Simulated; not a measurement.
The gradient vanishes at this geometry of CdH2.

```xyz
3

Cd     0.0000     0.0000     0.0000
H      0.0000     0.0000     1.7093
H      0.0000     0.0000    -1.7093
```
Charge 0, spin multiplicity 1.

Problem. Minimum or saddle, according to Hartree-Fock/def2-TZVP with def2 ECPs, restricted?

Solution. Minimum. Harmonic wavenumbers (cm⁻¹): 604, 604, 1780, 1793.
